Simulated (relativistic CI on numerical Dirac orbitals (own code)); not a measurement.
## Level scheme of Db⁵⁺

These numbers are calculated, not measured: Dirac-Coulomb-Breit CI, KLI orbitals optimised for each configuration, a model potential for QED, valence Slater integrals scaled by 0.85, P86 correlation energy added to each configuration (own radial code, finite nucleus).

Configuration list (outside the closed core [Xe] 4f14 5d10): 5f14 6s2 6p6, 5f14 6s2 6p5 6d, 5f13 6s2 6p6 6d, 5f13 6s2 6p6 7s, 5f13 6s2 6p6 5g, 5f14 6s2 6p5 6f, 5f13 6s2 6p6 7p, 5f14 6s2 6p5 7s, 5f13 6s2 6p6 8s, 5f13 6s2 6p6 7d, 5f13 6s2 6p6 6f, 5f14 6s 6p6 6d, 5f14 6s2 6p5 7p. Double excitations out of closed p, d and f shells are left out; levels of such configurations are missing from the list, as are those of other unlisted configurations, and high levels can miss mixing partners.

```tsv
No.	Configuration	Term	J	E (cm⁻¹)	%	Next component (%)	Landé g	Lifetime (s)
1	5f14 6s2 6p6	1S	0	0	100			
2	5f13 6s2 6p6 6d	3P°	2	195967	78	18 3D°	1.419	5.67e-01
3	5f13 6s2 6p6 6d	3H°	5	201855	53	41 1H°	1.028	
4	5f13 6s2 6p6 6d	3D°	3	205441	46	41 3F°	1.177	4.40e-01
5	5f13 6s2 6p6 6d	3G°	4	207674	40	34 3F°	1.091	1.29e+00
6	5f13 6s2 6p6 6d	3H°	6	214132	100		1.166	4.55e-02
7	5f13 6s2 6p6 6d	3P°	1	215083	69	18 3D°	1.258	1.69e-09
8	5f13 6s2 6p6 6d	1D°	2	215840	50	23 3D°	1.061	2.47e-02
9	5f13 6s2 6p6 6d	3F°	4	219839	56	27 1G°	1.124	2.38e-02
10	5f13 6s2 6p6 6d	3D°	3	220941	43	38 1F°	1.135	2.01e-02
11	5f13 6s2 6p6 6d	3G°	5	222239	84	15 1H°	1.168	2.67e-02
12	5f13 6s2 6p6 6d	3H°	4	227564	77	21 1G°	0.845	4.54e-03
13	5f13 6s2 6p6 6d	3F°	2	230292	48	41 1D°	0.867	3.99e-03
14	5f13 6s2 6p6 6d	3P°	0	232247	93	7 5f14 6s2 6p5 6d 3P°		5.27e-03
15	5f13 6s2 6p6 6d	1P°	1	235089	73	18 3D°	0.906	3.63e-10
16	5f13 6s2 6p6 6d	3G°	3	235620	62	33 1F°	0.852	3.49e-03
17	5f13 6s2 6p6 6d	3D°	1	240526	63	27 3P°	0.818	2.15e-09
18	5f13 6s2 6p6 6d	3H°	5	242150	47	43 1H°	1.035	2.99e-03
19	5f13 6s2 6p6 6d	3D°	2	243834	50	37 3F°	0.982	3.36e-03
20	5f13 6s2 6p6 7s	3F°	4	245568	90	5 5f13 6s2 6p6 6d 3G°	1.227	6.97e-03
21	5f13 6s2 6p6 7s	3F°	3	245922	25	22 1F°	1.020	4.94e-03
22	5f13 6s2 6p6 7s	1F°	3	247269	31	24 5f13 6s2 6p6 6d 3F°	1.015	4.41e-03
23	5f13 6s2 6p6 6d	3G°	4	248505	49	30 1G°	1.059	3.38e-03
24	5f14 6s2 6p5 6d	3P°	0	258112	93	7 5f13 6s2 6p6 6d 3P°		
25	5f14 6s2 6p5 6d	3P°	1	263654	78	19 3D°	1.301	3.63e-07
26	5f13 6s2 6p6 7s	3F°	2	271400	65	19 5f14 6s2 6p5 6d 3D°	0.825	3.58e-03
27	5f14 6s2 6p5 6d	3F°	3	271610	51	27 1F°	1.078	4.77e-03
28	5f13 6s2 6p6 7s	3F°	3	272824	52	38 1F°	1.047	2.45e-03
29	5f14 6s2 6p5 6d	3D°	2	273330	38	34 5f13 6s2 6p6 7s 3F°	1.026	4.02e-03
30	5f14 6s2 6p5 6d	3F°	4	279233	98	1 5f13 6s2 6p6 6d 3F°	1.250	6.11e-03
31	5f14 6s2 6p5 6d	1D°	2	282531	58	27 3P°	1.107	5.79e-03
32	5f14 6s2 6p5 6d	3D°	3	291485	66	32 1F°	1.222	4.33e-03
33	5f14 6s2 6p5 7s	3P°	2	307871	96	1 5f14 6s2 6p5 6d 3P°	1.492	3.45e-03
34	5f14 6s2 6p5 7s	1P°	1	308983	55	29 3P°	1.113	2.77e-08
35	5f13 6s2 6p6 7p	3D	3	313955	60	26 3F	1.217	1.84e-10
36	5f13 6s2 6p6 7p	3G	4	314487	44	34 1G	1.076	1.85e-10
37	5f14 6s2 6p5 6d	1P°	1	332960	37	32 3D°	0.912	6.07e-12
38	5f13 6s2 6p6 7p	3G	3	340132	77	14 1F	0.816	1.85e-10
39	5f13 6s2 6p6 7p	3F	2	341183	41	31 1D	0.908	1.87e-10
40	5f13 6s2 6p6 7p	3G	5	351511	100		1.199	9.96e-11
41	5f13 6s2 6p6 7p	1D	2	351642	58	38 3D	1.056	1.02e-10
42	5f13 6s2 6p6 7p	1F	3	353229	48	35 3D	1.127	1.01e-10
43	5f13 6s2 6p6 7p	3F	4	354440	74	23 1G	1.185	9.93e-11
44	5f14 6s2 6p5 7p	3P	1	373552	43	33 3S	1.461	1.68e-10
45	5f14 6s2 6p5 7p	3D	2	375528	47	32 1D	1.136	1.93e-10
46	5f13 6s2 6p6 7p	3D	1	376675	90	5 5f14 6s2 6p5 7p 3P	0.608	1.05e-10
47	5f13 6s2 6p6 7p	3G	4	378236	53	43 1G	1.036	1.00e-10
48	5f13 6s2 6p6 7p	3F	2	379515	53	33 3D	0.887	1.04e-10
49	5f13 6s2 6p6 7p	3F	3	380358	51	26 1F	1.001	1.00e-10
50	5f14 6s2 6p5 7p	3D	3	411646	99		1.333	1.00e-10
51	5f14 6s2 6p5 7p	1P	1	411730	58	31 3S	1.272	1.03e-10
52	5f14 6s2 6p5 7p	3P	2	415768	67	32 1D	1.339	1.13e-10
53	5f14 6s2 6p5 7p	1S	0	419568	61	32 3P		1.13e-10
54	5f13 6s2 6p6 6f	3S	1	432854	58	35 3P	1.754	3.78e-11
55	5f13 6s2 6p6 7d	3P°	2	434001	70	26 3D°	1.382	1.46e-10
56	5f13 6s2 6p6 6f	3P	2	434672	55	40 3D	1.329	3.74e-11
57	5f13 6s2 6p6 6f	1I	6	434745	50	49 3I	1.012	3.72e-11
58	5f13 6s2 6p6 6f	1P	1	434829	52	32 3D	0.926	4.03e-11
59	5f13 6s2 6p6 7d	3H°	5	435073	50	43 1H°	1.030	1.49e-10
60	5f13 6s2 6p6 6f	3I	7	435182	100		1.142	3.92e-11
61	5f13 6s2 6p6 6f	3D	3	435848	67	30 3F	1.242	3.82e-11
62	5f13 6s2 6p6 7d	3D°	3	436048	44	40 3F°	1.167	1.50e-10
63	5f13 6s2 6p6 7d	3G°	4	436669	44	29 3F°	1.086	1.52e-10
64	5f13 6s2 6p6 6f	3F	4	436893	49	42 3G	1.133	3.78e-11
65	5f13 6s2 6p6 6f	1F	3	436972	55	19 3F	0.990	3.89e-11
66	5f13 6s2 6p6 6f	3H	5	437085	48	24 1H	1.046	3.76e-11
67	5f13 6s2 6p6 6f	1D	2	437133	53	24 3F	0.998	3.93e-11
68	5f13 6s2 6p6 6f	3G	5	437663	65	32 1H	1.126	3.98e-11
69	5f13 6s2 6p6 6f	3H	6	437793	91	7 1I	1.151	3.97e-11
70	5f13 6s2 6p6 6f	1G	4	437812	53	30 3F	1.061	3.96e-11
```

Energies count from the lowest computed level; ° marks odd parity; lifetimes are radiative, by E1, M1, E2, M2, E3 decay to levels of this space only; some are left blank where a channel outside the calculation adds to the decay or the decay crosses a small, uncertain gap.

The mean weight of the leading LS term, summed over parents, in these 70 levels is 62 %, and that of the leading jj configuration (from the same eigenvectors) 90 %, so jj coupling describes them better and the LS labels are nominal.

At this charge configurations can still be misplaced by up to about 7 % of their energy. Levels and lines within the n = 5 or 6 shells can be off by up to 10 % or somewhat more, and those that change n by about 2 %, since core polarisation is missing. Levels that differ in their count of f electrons can be misplaced by several ten thousand cm⁻¹, since the correlation energy of f electrons is missing or only estimated; rates across such gaps can be off by orders of magnitude.

LS names give the leading component of a level, which can be under half, so a name can repeat, a term be missing and a line seem to break the LS rules.

Timing: the calculation behind this took 2.2 s (wall time) on one thread of Intel Xeon Platinum 8375C (Ice Lake). The host was shared with other jobs.
